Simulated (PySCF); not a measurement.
Si(H)2(F)(NH2) (FH4NSi), SMILES N[SiH2]F. Atoms are numbered in the order given.

```xyz
7

Si    -0.4437    -0.0874     0.0000
N      0.3106     1.4312     0.0000
F      0.5649    -1.3354     0.0000
H     -1.2390    -0.2114    -1.2408
H     -1.2390    -0.2114     1.2408
H      0.7157     1.8237     0.8334
H      0.7157     1.8237    -0.8334
```

Coordinates come from a PBE0-D3(BJ)/def2-TZVP optimisation. The values are those of a single conformer.

All values below come from CAM-B3LYP/def2-TZVPD (PySCF).

Mulliken values depend strongly on the basis, most of all with diffuse functions as here. ESP charges are fitted to the potential on shells at 1.4 to 2.0 van der Waals radii. Atomic charges (e):

| atom | IAO | meta-Löwdin | Mulliken | ESP fit |
|---|---|---|---|---|
| Si1 | 1.22 | 1.06 | 0.42 | 0.87 |
| N2 | -0.87 | -0.73 | -0.42 | -1.12 |
| F3 | -0.56 | -0.53 | -0.27 | -0.34 |
| H4 | -0.17 | -0.14 | -0.08 | -0.13 |
| H5 | -0.17 | -0.14 | -0.08 | -0.13 |
| H6 | 0.28 | 0.24 | 0.22 | 0.43 |
| H7 | 0.28 | 0.24 | 0.22 | 0.43 |
